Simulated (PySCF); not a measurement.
An unknown is described by computed data only.

Formula: C5H7FO.

| Property | Result |
| --- | --- |
| UV, first state | lowest singlet excitation: 6.40 eV (194 nm, f = 0.206) [TDDFT wB97X-D/def2-SVPD] |
| Dipole | 1.85 D [wB97X-D/def2-SVPD] |
| NMR, other nuclei | isotropic shieldings of nuclei other than C and H, by class: 182 (1 O), 342 (1 F) ppm [GIAO PBE0/pcSseg-1] |
| 1H NMR | chemical shifts (computed TMS as zero) by class: 6.12 (1 H), 5.19 (1 H), 4.63 (1 H), 4.55 (1 H), 1.97 (3 H) ppm [GIAO PBE0/pcSseg-1] |
| Polarisability | 62.0 au [wB97X-D/def2-SVPD] |
| Rotational structure | rotational constants A, B, C: 5.653, 2.020, 1.644 GHz [GFN2-xTB] |
| 13C NMR | chemical shifts (computed TMS as zero) by class: 172.0 (1 C), 101.8 (1 C), 100.5 (1 C), 79.5 (1 C), 16.6 (1 C) ppm [GIAO PBE0/pcSseg-1] |
| Triplet | lowest triplet excitation (Tamm–Dancoff): 4.35 eV [TDA wB97X-D/def2-SVPD] |

The electronic properties come from PySCF, for the isolated species, density fitting. Levels stand in brackets. Isolated species at its GFN2-xTB geometry, gas phase. NMR values are class means; diastereotopic atoms form classes of their own.

Problem. Give a SMILES that accounts for the data.

Solution. Numbering: `[CH3:1][C:2]1=[CH:3][C@H:4]([F:5])[CH2:6][O:7]1`. Its formula, C5H7FO, gives 2 degrees of unsaturation: 1 ring and 1 π bond in the structure found. 5 carbons fall into 5 classes; from least to most shielded: vinylic carbon bearing oxygen [C2] (172.0 ppm), alkene CH carbon [C3] (101.8 ppm), sp3 C–F carbon [C4] (100.5 ppm), ring sp3 carbon bound to oxygen [C6] (79.5 ppm), allylic carbon [C1] (16.6 ppm). Hydrogen classes from least to most shielded: 1 H on an sp3 C–F carbon, C4 (6.12 ppm), 1 H on an alkene CH carbon, C3 (5.19 ppm), 1 H on an sp3 carbon bound to oxygen, C6 (4.63 ppm), 1 H on an sp3 carbon bound to oxygen, C6 (4.55 ppm), 3 H on an allylic carbon, C1 (1.97 ppm). The other shieldings belong to: 182 ppm, cyclic ether oxygen [O7]; 342 ppm, alkyl fluorine [F5]. The optimised geometry has point group C1 and is an asymmetric top. Structure: `CC1=C[C@H](F)CO1`. Computed isomers that give other values at the same levels: `C=C[C@H](C)C(=O)F` (13C chemical shifts (computed TMS as zero) by class: 171.2 (1 C), 145.0 (1 C), 125.9 (1 C), 51.1 (1 C), 20.3 (1 C) ppm); `C[C@@H]1C[C@@H]1C(=O)F` (13C chemical shifts (computed TMS as zero) by class: 173.7 (1 C), 23.9 (1 C), 20.9 (1 C), 18.2 (1 C), 13.4 (1 C) ppm); `C=C(F)C(=O)CC` (13C chemical shifts (computed TMS as zero) by class: 201.1 (1 C), 171.2 (1 C), 106.9 (1 C), 36.7 (1 C), 8.8 (1 C) ppm). The assignments are read from this structure; whether some other isomer fits the data as well wasn't checked. The mirror image fits equally.

Wall-clock times with 14 atoms in the input: PBE0/pcSseg-1 NMR shielding (4 runs), 14 to 33 s each; TDDFT wB97X-D/def2-SVPD, 53 s. They ran on one thread of Arm Neoverse V1 or Arm Neoverse V2 (where recorded). Each time covers all that its run computed. Some hosts were shared with other jobs, which can slow a run.
